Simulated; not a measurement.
Results of a calculation; reference values are marked as such.
Rg I, 111 electrons, occupied as [Rn] 5f14 6d10 7s1 (a chosen configuration; the ground configuration is not known).

Level of theory: Dirac Kohn-Sham, PBEsol, spin-unpolarised, spherical densities, finite nucleus; Fermi nuclear charge, rms radius 6.05 fm (estimated from 0.836 A^(1/3) + 0.57 fm) (a radial shooting solver on a logarithmic mesh with Libxc functionals).

Energy parts (eV):
part                       energy
total                 -1256810.99
kinetic                1775001.19
electron-nucleus      -3463609.50
Hartree                 450296.56
exchange-correlation    -18499.24

Orbitals (lengths in bohr, moments of r in powers of bohr; r(max) is where P^2 peaks):
| orbital | occ. | eigenvalue (eV) | <r> | <1/r> | <r^2> | r(max) |
|---|---|---|---|---|---|---|
| 1s1/2 | 2 | -186655.2 | 0.01000 | 181.6 | 0.0001457 | 0.005414 |
| 2s1/2 | 2 | -37743.72 | 0.04100 | 48.49 | 0.002071 | 0.03527 |
| 2p1/2 | 2 | -36786.29 | 0.03187 | 49.14 | 0.001336 | 0.02312 |
| 2p3/2 | 4 | -26492.84 | 0.04508 | 28.44 | 0.002485 | 0.03495 |
| 3s1/2 | 2 | -10076.47 | 0.1085 | 17.02 | 0.01367 | 0.1014 |
| 3p1/2 | 2 | -9601.878 | 0.1004 | 17.09 | 0.01193 | 0.09225 |
| 3p3/2 | 4 | -7119.605 | 0.1239 | 11.57 | 0.01790 | 0.1152 |
| 3d3/2 | 4 | -6367.097 | 0.1056 | 11.48 | 0.01311 | 0.08712 |
| 3d5/2 | 6 | -5937.706 | 0.1121 | 10.64 | 0.01463 | 0.09276 |
| 4s1/2 | 2 | -2854.204 | 0.2330 | 7.245 | 0.06157 | 0.2247 |
| 4p1/2 | 2 | -2621.418 | 0.2285 | 7.176 | 0.05971 | 0.2188 |
| 4p3/2 | 4 | -1917.216 | 0.2716 | 5.301 | 0.08388 | 0.2609 |
| 4d3/2 | 4 | -1552.610 | 0.2631 | 5.134 | 0.07974 | 0.2469 |
| 4d5/2 | 6 | -1437.696 | 0.2746 | 4.836 | 0.08665 | 0.2578 |
| 4f5/2 | 6 | -958.7419 | 0.2540 | 4.621 | 0.07448 | 0.2110 |
| 4f7/2 | 8 | -925.0747 | 0.2594 | 4.510 | 0.07752 | 0.2156 |
| 5s1/2 | 2 | -726.8881 | 0.4621 | 3.343 | 0.2392 | 0.4482 |
| 5p1/2 | 2 | -623.1990 | 0.4698 | 3.243 | 0.2483 | 0.4524 |
| 5p3/2 | 4 | -423.0840 | 0.5552 | 2.514 | 0.3461 | 0.5320 |
| 5d3/2 | 4 | -271.5133 | 0.5888 | 2.310 | 0.3930 | 0.5508 |
| 5d5/2 | 6 | -243.0296 | 0.6147 | 2.186 | 0.4282 | 0.5735 |
| 5f5/2 | 6 | -65.4834 | 0.7234 | 1.801 | 0.6104 | 0.6213 |
| 5f7/2 | 8 | -59.6560 | 0.7413 | 1.753 | 0.6414 | 0.6341 |
| 6s1/2 | 2 | -124.8421 | 0.9543 | 1.470 | 1.015 | 0.8943 |
| 6p1/2 | 2 | -88.2054 | 1.022 | 1.356 | 1.171 | 0.9408 |
| 6p3/2 | 4 | -48.1918 | 1.266 | 1.037 | 1.801 | 1.139 |
| 6d3/2 | 4 | -8.2086 | 1.760 | 0.7439 | 3.642 | 1.396 |
| 6d5/2 | 6 | -5.4751 | 1.941 | 0.6749 | 4.493 | 1.492 |
| 7s1/2 | 1 | -8.4354 | 2.569 | 0.4991 | 7.512 | 2.160 |
| 7p1/2 | 0 | -2.3488 | 3.517 | 0.3657 | 14.64 | 2.686 |

The highest occupied level is 6d5/2 at -5.475 eV. Summed over all electrons, <r^2> = 78.67 bohr^2, which gives a Langevin (diamagnetic) susceptibility term of -62.3 x 10^-6 cm^3/mol. The density falls to 0.001 e/bohr^3 at r = 4.36 bohr. The electron density at the nucleus is 3.194e+07 e/bohr^3.

Time and hardware: the run behind this needed 0.31 s of wall time on one thread (processor not recorded).
